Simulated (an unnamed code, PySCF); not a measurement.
Breaking the Al1–H2 bond in AlF2H (SMILES [F][AlH][F]) (multiplicity 1 held, fragments rigid). Energies count from the point at 1.553 Å.
Geometry at that point (charge 0, multiplicity 1):
| atom | x (Å) | y (Å) | z (Å) |
|---|---|---|---|
| Al | -0.2974 | -0.2000 | -0.2345 |
| H | -1.3759 | -0.9255 | -1.0852 |
| F | -0.2200 | 1.4416 | -0.1846 |
| F | 0.8024 | -1.0499 | 0.6440 |

Restricted levels (R-, RO-) in cc, def2 and unpolarised 6-31G sets keep to the state of the molecule at rest. U- levels take the lowest unrestricted solution at each point, which mixes spins at long bonds. Active spaces are followed from a long bond inwards. Curves can end on different states.

Cores are frozen in the correlated methods. Rows in 6-31G* carry no dispersion term and start afresh at each structure (6-31G* with six Cartesian d functions).

The values were computed with the unnamed code (Gaussian basis) for Hartree–Fock, density functionals and correlated methods; PySCF for 6-31G* rows.

| level | energy at R = 4.971 Å (kcal/mol) |
|---|---|
| R-r2SCAN/cc-pV(T+d)Z | 123.39 |
| U-B3LYP/6-31G* | 88.30 |
| U-B3LYP/cc-pV(T+d)Z | 87.72 |
| R-wB97X-V/cc-pV(T+d)Z | [?] |
| U-wB97X-V/cc-pV(T+d)Z | 89.90 |
| R-SCS-MP2/cc-pV(T+d)Z | [?] |
| R-CCSD(T)/cc-pV(T+d)Z | 83.30 |
| FIC-NEVPT4(SD) on CASSCF(2,2)/cc-pV(T+d)Z | 88.07 |
| FIC-MRCISD+Q on CASSCF(2,2)/cc-pV(T+d)Z | 88.55 |

At this long bond R-CCSD(T) falls below the two multireference values, which is a failure of coupled cluster on a closed-shell reference and not the bond's true energy.

### Question
Fill in the missing entries.

### Answer

- R-wB97X-V/cc-pV(T+d)Z, energy at R = 4.971 Å (kcal/mol): 153.83
- R-SCS-MP2/cc-pV(T+d)Z, energy at R = 4.971 Å (kcal/mol): 109.53

Doubts at one or more of the structures used: a restricted determinant that unrestricted orbitals would lower (R-r2SCAN/cc-pV(T+d)Z, R-wB97X-V/cc-pV(T+d)Z, R-SCS-MP2/cc-pV(T+d)Z, R-CCSD(T)/cc-pV(T+d)Z); a spin-contaminated determinant (U-B3LYP/6-31G*, U-B3LYP/cc-pV(T+d)Z, U-wB97X-V/cc-pV(T+d)Z); other coupled-cluster roots lie near (R-CCSD(T)/cc-pV(T+d)Z); T1 above 0.05 (R-CCSD(T)/cc-pV(T+d)Z).

The unnamed code is a program for electronic structure.
